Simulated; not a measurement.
The numbers below are computed, except where a source is named.
Orbital eigenvalues (eV) of neutral hassium, [Rn] 5f14 6d6 7s2, at several levels of relativity; Dirac values are averaged over j with weights 2j + 1. Spin-unpolarised spherical Kohn-Sham, LDA (Slater exchange, Perdew-Wang correlation), point nucleus unless stated (finite: rms radius 5.9666 fm), a radial shooting solver on a logarithmic mesh with Libxc functionals. A level marked "c x" has the speed of light scaled by that factor and shares open shells by 2j + 1; other Dirac levels either fill j = l - 1/2 first or share by 2j + 1.

shell	non-rel.	Dirac, 2j+1 shares	Dirac, c x 5	Dirac, c x 10	change of magnitude, last against first (%)
4p	-1667.0	-1940.3	-1675.0	-1669.0	+0.12
4d	-1348.7	-1336.5	-1348.6	-1348.6	0.00
4f	-900.35	-825.58	-897.77	-899.71	-0.07
5s	-428.36	-637.63	-433.67	-429.67	+0.31
5p	-355.89	-426.86	-357.89	-356.39	+0.14
5d	-224.84	-216.50	-224.62	-224.79	-0.02
6s	-64.112	-105.03	-65.055	-64.345	+0.36
5f	-60.605	-42.252	-59.932	-60.437	-0.28
6p	-41.687	-51.281	-41.908	-41.741	+0.13
6d	-8.5136	-5.4448	-8.3981	-8.4848	-0.34
7s	-4.7815	-8.0220	-4.8404	-4.7960	+0.30
7p (empty)	-1.6008	-1.4923	-1.5883	-1.5977	-0.20

Cost: 4 timed runs behind this needed 0.14 to 0.24 s of wall time each, on one thread (processor not recorded).
